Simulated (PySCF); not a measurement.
# Finite-field polarisability of Ga+ (gallium, charge +1)

[Ar] 3d10 4s2, closed-shell 1S. Computed with PySCF 2.14 in x2c-TZVPPall with one added diffuse shell each of s, p, d type (7s6p5d1f, 57 functions), with the spin-free X2C one-electron Hamiltonian (Gaussian nucleus). Frozen: [Ar] 3d10. Energy changes in a uniform field (μhartree):

```json
{"axis": "x", "F (au)": "0.0031", "HF": "-101.371", "MP2": "-97.877", "CCSD": "-95.607", "CCSD(T)": "-95.607"}
{"axis": "x", "F (au)": "0.0062", "HF": "-405.584", "MP2": "-391.603", "CCSD": "-382.524", "CCSD(T)": "-382.524"}
```

(1) Derive α along x at CCSD(T) from the two fields.

(2) And the mean polarisability at each level?

Answers

(1) With ΔE = −αF²/2 − γF⁴/24, α = −(16 ΔE(F) − ΔE(2F))/(6F²) = 19.90 bohr³.

(2) HF 21.10, MP2 20.37, CCSD 19.90, CCSD(T) 19.90 bohr³.
